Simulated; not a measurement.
Rg, configuration [Rn] 5f14 6d8 7s1 7p2 (a chosen configuration; the ground configuration is not known). Calculated with a radial shooting solver on a logarithmic mesh with Libxc functionals: scalar-relativistic Kohn-Sham, exchange-only B88, spin-unpolarised, spherical densities, finite nucleus; Fermi nuclear charge, rms radius 6.05 fm (estimated from 0.836 A^(1/3) + 0.57 fm).

Radial electron density D(r) = 4 pi r^2 rho(r):

r (bohr),D(r) (e/bohr)
0.00102,65.69
0.001416,88.81
0.001965,115.5
0.002728,142.9
0.003787,165.0
0.005257,174.7
0.007298,167.6
0.01013,151.1
0.01406,148.5
0.01952,180.6
0.0271,225.1
0.03732,223.2
0.05181,185.7
0.07192,206.1
0.09984,226.8
0.1386,165.2
0.1924,172.6
0.2671,149.4
0.3708,75.61
0.5147,73.99
0.7145,49.57
0.9918,26.24
1.377,14.00
1.896,6.245
2.632,2.434
3.654,0.9077
5.072,0.3204
7.041,0.07930
9.775,0.009794
13.57,0.0004550

D(r) has 5 maxima, at r = 0.00538, 0.0315, 0.0914, 0.215, 0.498 bohr, and minima at 0.0125, 0.0561, 0.156, 0.411 bohr, inside which lie 1.78, 10.53, 30.22, 62.73 electrons.

The run behind this took 0.22 s (wall time) on one thread (processor not recorded).
